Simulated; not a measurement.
Q: Predict a relaxed structure of OsCpCl(PF3)2 (C5H5ClF6OsP2), charge 0, singlet, at PBE-D4/def2-SVP.

A: 
```csv
atom,x (Å),y (Å),z (Å)
Os1,0.073,-0.379,0.050
C2,1.014,0.391,-1.867
C3,0.412,1.473,-1.105
C4,-1.003,1.224,-1.022
C5,-1.283,-0.013,-1.734
C6,-0.036,-0.511,-2.231
H7,2.075,0.286,-2.120
H8,0.936,2.353,-0.714
H9,-1.744,1.881,-0.550
H10,-2.265,-0.481,-1.865
H11,0.103,-1.474,-2.739
Cl12,0.449,-2.774,0.108
P13,-1.395,-0.635,1.672
F14,-2.728,-1.483,1.384
F15,-2.127,0.684,2.235
F16,-0.998,-1.289,3.080
P17,1.685,0.024,1.489
F18,2.546,-1.104,2.232
F19,1.379,0.927,2.787
F20,2.907,0.900,0.908
```
The metal has 8 neighbours: C 2.27 Å, C 2.21 Å, C 2.21 Å, C 2.27 Å, C 2.29 Å, Cl 2.42 Å, P 2.20 Å, P 2.20 Å. This is one stationary point.

In the def2 sets Os takes a core potential; there is no spin–orbit coupling.

Timing: the PBE-D4/def2-SVP relaxation behind this (20 atoms in its input) took 2.3 min on 6 threads of Intel Xeon at 2.5 GHz. The host was shared, so the time is rough. The program was a development build.
